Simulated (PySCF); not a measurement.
## Unknown compound

Molecular formula: C2H12Si4. Simulated spectra:

1H NMR (400 MHz, computed): δ 4.03 (m, 4H), 3.97 (m, 2H), 0.44 (s, 6H).

13C{1H} NMR (computed): δ 0.8 (CH3).

PySCF 2.14.0 with density-fitted response routines calculation with GIAO PBE0/pcSseg-1 shieldings and structure optimised with GFN2-xTB; non-relativistic Hamiltonian, fast rotation and ring inversion assumed for equivalent nuclei, one conformer, isolated molecule.

Referencing at the same level of theory: TMS for 1H (σref 31.72), 13C (σref 186.93).

Which of these isomers gave the spectra?
A. C[C@H]1[SiH2][Si@H]([SiH3])[SiH2]1
B. C[Si@@H]1[SiH2]C[Si@@H]1[SiH3]
C. C[Si]1(C)[SiH2][SiH2][SiH2]1
D. [SiH3][Si]1([SiH3])CC[SiH2]1
E. [SiH3]C[SiH]1[SiH2]C[SiH2]1

## Answers

C. 

1. Rings plus π bonds: 1 (1 ring in the answer).
2. 1 carbon signal for 2 carbons: some carbons are equivalent by symmetry or fast rotation.
3. Carbon types of the structure: 2 × CH3, leaving 6 H on heteroatoms.
4. δC 0.8: methyl carbon bonded to Si; an electropositive neighbour leaves it electron-rich and shielded.
5. δH 4.03, 3.97: hydrogen on a silicon bonded to 2 Si, in a 4-membered ring.
6. δH 0.44: hydrogen on a methyl carbon bonded to Si; an electropositive neighbour shields it, as in TMS itself.

The others: C[Si@@H]1[SiH2]C[Si@@H]1[SiH3] would give 2 carbon signals, not 1; [SiH3][Si]1([SiH3])CC[SiH2]1 would give 2 carbon signals, not 1; C[C@H]1[SiH2][Si@H]([SiH3])[SiH2]1 would give 2 carbon signals, not 1; [SiH3]C[SiH]1[SiH2]C[SiH2]1 would give 2 carbon signals, not 1.

Shifts are as computed. Against solution values, carbons near 30 ppm lie about +3 ppm off and those near 130 ppm about +5 ppm. Of 1211 compounds with measured shifts, 218 miss one by over three times the rms of a fit or turn the order of signals round; such compounds aren't used in these exercises. Multiplicities follow the n + 1 count of equivalent neighbours, as no J values were calculated; m marks all less simple cases, F and P coupling included.

Time and hardware: 5 timed runs behind this (PBE0/pcSseg-1 NMR shielding; inputs of 18 atoms) took 49 s to 2.1 min of wall time each (median 84 s), on one thread of various Arm Neoverse and Intel Xeon processors. The hosts were shared with other jobs, which can slow a run.
